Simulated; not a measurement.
Reactions of `C[O][Zn][Cl]`.

Computed with an electronic-structure code on PBE0-D4/def2-TZVP structures; ΔE is electronic, products minus reactants. CCSD(T)/CBS adds triple-zeta CCSD(T) − MP2 to the extrapolated MP2 energy (def2 sets, frozen cores). This one scheme is used for every species. DFT in def2-TZVPP. B3LYP here is the variant with VWN-RPA as its local correlation; programs differ in this. Open shells (•) are unrestricted, without spin–orbit coupling. For Br, Mg outer-core shells are correlated without core-valence functions, which leaves a few kJ/mol of doubt a bond. Scalar relativity is left out up to krypton. Each species was taken in one conformer, which may not be the lowest.

```tsv
reaction	CCSD(T)/CBS(def2) (kJ/mol)
`C[O][Zn][Cl]` → `[OH][Zn][CH2]Cl`	106
`C[O][Zn][Cl]` + `O[SiH2]N[SiH](O)Cl` → `C[O][ZnH]` + `O[SiH2]N[Si](O)(Cl)Cl`	20
`C[O][Zn][Cl]` → `C[O]`• + `[Cl][Zn]`•	?
`C[O][Zn][Cl]` + `CO[SiH](F)S` → `[SH][Zn][Cl]` + `CO[SiH](F)OC`	-129
`C[O][Zn][Cl]` + dimethylamine → `C[N](C)[Zn][Cl]` + CH₃OH	22
`C[O][Zn][Cl]` + H–F → `C[O][Zn][F]` + HCl	67
`C[O][Zn][Cl]` + `C[S][MgH]` → `C[S][Zn][Cl]` + `C[O][MgH]`	-68
`C[O][Zn][Cl]` + H₂ → `C[O][ZnH]` + HCl	?
`C[O][Zn][Cl]` + silanol → `C[O][Zn][O][SiH3]` + HCl	73
`C[O][Zn][Cl]` + `O=C(O)c1cccc(Br)c1` → `[Cl][Zn][Br]` + `COc1cccc(C(=O)O)c1`	?
```

(1) Fill in the missing values. (An estimate is asked.)

Largest T1 diagnostic: 0.019, for `C[O]`•.

Results:

(1) The calculation gave: `C[O][Zn][Cl]` → `C[O]`• + `[Cl][Zn]`•: +364.6 kJ/mol; `C[O][Zn][Cl]` + H₂ → `C[O][ZnH]` + HCl: +108.3 kJ/mol; `C[O][Zn][Cl]` + `O=C(O)c1cccc(Br)c1` → `[Cl][Zn][Br]` + `COc1cccc(C(=O)O)c1`: -126.7 kJ/mol.

Wall times of runs on species here (2 to 19 atoms): PBE0-D4/def2-TZVPP single point (25 runs), 0.05 to 9.6 s each on 2 to 8 threads, plus one NVIDIA H100 GPU for 6 of the runs; PBE0-D4/def2-TZVP vibrational analysis (20 runs), 0.15 s to 5.2 min each on 2 to 8 threads, plus one NVIDIA H100 GPU for 2 of the runs. They ran on various AMD EPYC, Arm Neoverse and Intel Xeon processors (where recorded). Some hosts and some GPUs were shared, so the times are rough. The program was a development build.
